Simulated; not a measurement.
Consider the formal exchange of groups at the Si–C bond: `CC[SiH]1CO1` + `[SnH4]` → `[SnH3][SiH]1CO1` + ethane.

Isolated molecules relaxed with PBE0-D4/def2-TZVP; ΔE leaves out vibrations. CCSD(T)/CBS adds triple-zeta CCSD(T) − MP2 to the extrapolated MP2 energy (def2 sets, frozen cores). This one scheme is used for every species. DFT in def2-TZVPP. def2 core potentials past Kr. For Sn outer-core shells are correlated without core-valence functions, which leaves a few kJ/mol of doubt a bond. Each species was taken in one conformer, which may not be the lowest.

Problem. Is it downhill or uphill in electronic energy at CCSD(T)/CBS, and by how much? (An estimate is asked.)

Solution. Computed: Downhill: ΔE = -31.5 kJ/mol.

Problem. What do these levels give: BLYP-D4, r2SCAN-D4, B97M-V, B2PLYP, PBE, MP2/def2-QZVPP? (Best estimate.)

Solution. Computed: BLYP-D4 -31.9, r2SCAN-D4 -29.6, B97M-V -20.9, B2PLYP -28.9, PBE -37.1, MP2/def2-QZVPP -29.3 kJ/mol.

Largest T1 diagnostic among the species: 0.015.

From BLYP to BHLYP (50 % exact exchange), in def2-TZVPP and without D4, ΔE moves by +9.2 kJ/mol. At CCSD(T), def2-SVP lies +3.3 kJ/mol from the extrapolated value and def2-TZVPP +6.2 kJ/mol.

Wall-clock times of runs on species here: CCSD(T)/def2-QZVPP single point (2 runs), 3.9 s to 4.8 min each. They ran on 2 threads of AMD EPYC 7R13 (where recorded), plus one NVIDIA H100 GPU for one of the runs. Some shared hosts and GPUs; development build.
